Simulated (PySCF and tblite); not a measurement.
5 regioisomers of C₈H₃FN₂:

```json
{"isomer": "A", "SMILES": "[N:1]#[C:2][c:3]1[cH:4][cH:5][c:6]([F:7])[cH:8][c:9]1[C:10]#[N:11]"}
{"isomer": "B", "SMILES": "[N:1]#[C:2][c:3]1[cH:4][cH:5][cH:6][c:7]([C:8]#[N:9])[c:10]1[F:11]"}
{"isomer": "C", "SMILES": "[N:1]#[C:2][c:3]1[cH:4][cH:5][c:6]([F:7])[c:8]([C:9]#[N:10])[cH:11]1"}
{"isomer": "D", "SMILES": "[N:1]#[C:2][c:3]1[cH:4][cH:5][c:6]([C:7]#[N:8])[c:9]([F:10])[cH:11]1"}
{"isomer": "E", "SMILES": "[N:1]#[C:2][c:3]1[cH:4][cH:5][cH:6][c:7]([F:8])[c:9]1[C:10]#[N:11]"}
```

Protocol: conformer search, at most 6 conformers an isomer, GFN2-xTB geometries, energies PBE0/6-31G* (D3(BJ) added where defined), GIAO shieldings PBE0/6-31G*, weights at 298.15 K with GFN2-xTB thermal terms. Programs: PySCF with density fitting and tblite.

(1) What shifts does each isomer give (ppm)?

Unscaled ¹⁹F and ¹⁵N shifts at such levels can be off by tens of ppm; differences between conformers or isomers are more reliable. Shifts are unscaled: against experiment ¹³C can be off by 15 ppm or more and ¹H by 0.8 ppm.

Results:

(1) 
A: ¹H (against TMS): 7.85 (H4, 1H), 7.33 (H8, 1H), 7.25 (H5, 1H). ¹³C (against TMS): 159.8 (C6), 131.5 (C4), 117.8 (C8), 116.1 (C9), 115.7 (C5), 109.3 (C3), 106.3 (C2), 106.0 (C10). ¹⁹F (against CFCl3): -95.2 (F7). ¹⁵N (against NH3): 284.8 (N11), 282.3 (N1).

B: ¹H (against TMS): 7.85 (H4/H6, 2H), 7.34 (H5, 1H). ¹³C (against TMS): 162.8 (C10), 133.1 (C4/C6), 118.9 (C5), 104.0 (C2/C8), 101.1 (C3/C7). ¹⁹F (against CFCl3): -90.3 (F11). ¹⁵N (against NH3): 283.7 (N1/N9).

C: ¹H (against TMS): 7.96 (H11, 1H), 7.89 (H4, 1H), 7.17 (H5, 1H). ¹³C (against TMS): 162.2 (C6), 135.5 (C11), 133.1 (C4), 113.8 (C5), 107.3 (C2), 105.7 (C3), 103.8 (C9), 100.9 (C8). ¹⁹F (against CFCl3): -88.8 (F7). ¹⁵N (against NH3): 283.8 (N10), 274.2 (N1).

D: ¹H (against TMS): 7.78 (H5, 1H), 7.52 (H4, 1H), 7.33 (H11, 1H). ¹³C (against TMS): 160.4 (C9), 130.7 (C5), 123.4 (C4), 117.5 (C11), 113.8 (C3), 107.6 (C2), 104.5 (C7), 102.8 (C6). ¹⁹F (against CFCl3): -96.1 (F10). ¹⁵N (against NH3): 286.7 (N8), 279.8 (N1).

E: ¹H (against TMS): 7.70 (H5, 1H), 7.56 (H4, 1H), 7.26 (H6, 1H). ¹³C (against TMS): 160.7 (C7), 127.9 (C5), 124.5 (C4), 115.9 (C6), 115.8 (C3), 106.1 (C2), 103.7 (C9), 102.9 (C10). ¹⁹F (against CFCl3): -95.0 (F8). ¹⁵N (against NH3): 292.0 (N11), 284.5 (N1).


¹⁵N shifts are against a computed isolated NH3 molecule, about 20 ppm from the liquid.

Cost: the run behind this (14 atoms in its input) needed 4.2 min of wall time on one thread of Arm Neoverse N1, with a peak memory of 0.94 GiB. The host was shared with other jobs, which can slow a run.
